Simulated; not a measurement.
This geometry of CH4FOSi (8 atoms, charge 1, multiplicity 1) is a first-order saddle point.

Method: RKS B3LYP/def2-SVP.

```xyz
8
Properties=species:S:1:pos:R:3
O -0.407 1.300 -0.357
Si 0.421 0.166 0.905
C 0.465 -1.346 -0.055
F 0.466 -1.305 -1.369
H -0.933 2.097 -0.160
H -0.328 1.161 -1.321
H -0.561 0.215 2.015
H 0.876 -2.289 0.341
```

**Question.** Which two structures does it join? (They come from a converged band through this point; their orientation in space is the band's.)

**Answer.** No bond is made or broken. The dihedral H6–O1–Si2–C3 goes from -112 to 73°. The two ends are copies of one structure, up to a mirror image or an exchange of like atoms.

Image 0:

```xyz
8
Properties=species:S:1:pos:R:3
O -0.249 1.352 -0.460
Si 0.701 0.172 0.658
C 0.180 -1.436 0.029
F -0.203 -1.650 -1.196
H -1.208 1.534 -0.424
H 0.182 1.924 -1.123
H 0.092 0.467 1.978
H 0.503 -2.363 0.537
```

Image 6:

```xyz
8
Properties=species:S:1:pos:R:3
O -0.252 1.352 -0.457
Si 0.699 0.173 0.661
C 0.184 -1.435 0.026
F -0.193 -1.647 -1.200
H 0.179 1.929 -1.116
H -1.213 1.526 -0.428
H 0.088 0.465 1.981
H 0.508 -2.362 0.534
```

**Question.** How far does it lie above each of them?

**Answer.** 5.7 kJ/mol above the first and 5.7 kJ/mol above the second. This is the barrier of this one path; another mechanism may lie lower. Limits of this set-up: the dipole of an ion depends on the origin.

Run time: 2.9 min on 1 thread of Arm Neoverse V1, on a shared host, peak memory 0.25 GiB.
